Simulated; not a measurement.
# A geometry optimisation of C4H8N2O with PBE-D3(BJ)/def2-SVP

The starting geometry of this gas-phase singlet was optimised with GFN2-xTB; its bonds are those of `C/N=C/CNC=O`.

```xyz
15

C     0.4541    1.1059    2.8280
C    -0.0699    1.3131    0.5606
C    -0.1175    0.8025   -0.8406
C     1.3455   -0.7349   -2.0306
N     0.4197    0.6214    1.4854
N     0.5708   -0.4596   -0.9683
O     1.4497   -0.0405   -3.0119
H     1.4946    1.1299    3.1530
H     0.0098    2.1028    2.9465
H    -0.0748    0.3924    3.4605
H    -0.5060    2.3114    0.7120
H     0.3479    1.5173   -1.5290
H    -1.1709    0.7012   -1.1411
H     0.6298   -0.9974   -0.1170
H     1.8688   -1.7029   -1.9237
```

Problem. Where would you expect an optimisation with PBE-D3(BJ)/def2-SVP to take it?

Solution. It keeps its bonds, and is `C/N=C/CNC=O`.

The energy falls by 0.14 eV over 21 steps:

| step | E − E(last) (eV) |
| --- | --- |
| 1 | 0.139 |
| 3 | 0.020 |
| 5 | 0.013 |
| 8 | 0.008 |
| 10 | 0.003 |
| 12 | 0.001 |
| 14 | 0.000 |
| 17 | 0.000 |
| 19 | 0.000 |
| 21 | 0.000 |

Final geometry (Å):

```xyz
15

C     0.3470    1.0756    2.8886
C    -0.0356    1.3298    0.5817
C     0.0995    0.9080   -0.8538
C     1.1460   -0.8971   -2.1467
N     0.4936    0.6452    1.5194
N     0.8689   -0.3049   -0.9532
O     0.7778   -0.4739   -3.2358
H     1.3510    1.2281    3.3385
H    -0.2461    2.0140    3.0130
H    -0.1358    0.2694    3.4809
H    -0.6197    2.2650    0.7694
H     0.5635    1.7353   -1.4425
H    -0.9155    0.7864   -1.3026
H     1.1961   -0.6834   -0.0552
H     1.7610   -1.8348   -2.0180
```

No frequencies were run, so the end isn't proven a minimum. Run with an electronic-structure code, 28 s on 4 threads of Arm Neoverse V1 (shared host).
